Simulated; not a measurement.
Values are calculated unless marked as measured or tabulated.
All-electron atom: Fe in [Ar] 3d6 4s1 4p1 (not the ground configuration).

Code: a radial shooting solver on a logarithmic mesh with Libxc functionals. Model: non-relativistic Kohn-Sham, PBEsol, spin-polarised, spherical densities, point nucleus; open shells are filled with parallel spins first.

Energy parts (eV):
| part | energy |
|---|---|
| total | -34345.411 |
| kinetic | 34315.621 |
| electron-nucleus | -81735.729 |
| Hartree | 14546.559 |
| exchange-correlation | -1471.863 |

Orbitals (lengths in bohr, moments of r in powers of bohr; <r^-3> diverges for s and p1/2):
| orbital | occ. | eigenvalue (eV) | <r^4> | <r^2> | <r^-3> |
|---|---|---|---|---|---|
| 1s up | 1 | -6926.758 | 0.00005629 | 0.004697 | - |
| 1s down | 1 | -6926.705 | 0.00005628 | 0.004697 | - |
| 2s up | 1 | -806.9482 | 0.01298 | 0.08632 | - |
| 2s down | 1 | -804.9464 | 0.01288 | 0.08604 | - |
| 2p up | 3 | -696.6104 | 0.009671 | 0.06903 | 462.2 |
| 2p down | 3 | -695.0956 | 0.009580 | 0.06874 | 463.6 |
| 3s up | 1 | -94.5165 | 0.9795 | 0.7759 | - |
| 3s down | 1 | -90.2174 | 0.9924 | 0.7803 | - |
| 3p up | 3 | -62.3292 | 1.350 | 0.8744 | 57.70 |
| 3p down | 3 | -58.0702 | 1.381 | 0.8825 | 56.90 |
| 3d up | 5 | -10.5278 | 7.512 | 1.630 | 5.047 |
| 3d down | 1 | -6.4455 | 10.04 | 1.809 | 4.837 |
| 4s up | 1 | -6.8588 | 152.3 | 9.519 | - |
| 4s down | 0 | -4.3388 | 199.1 | 10.66 | - |
| 4p up | 1 | -2.5121 | 604.7 | 18.01 | 2.306 |

The highest occupied level is 4p up at -2.512 eV. The configuration is held as typed, so some empty levels lie below it. The electron density at the nucleus is 1.189e+04 e/bohr^3. The spin density at the nucleus is 4.246 e/bohr^3 (1s -0.012, 2s -1.626, 3s 0.771, 4s 5.112), a Fermi contact field of 223 T. Summed over all electrons, <r^2> = 44.91 bohr^2, which gives a Langevin (diamagnetic) susceptibility term of -35.6 x 10^-6 cm^3/mol. The density falls to 0.001 e/bohr^3 at r = 4.64 bohr.

The run behind this took 0.14 s on one thread (processor not recorded).
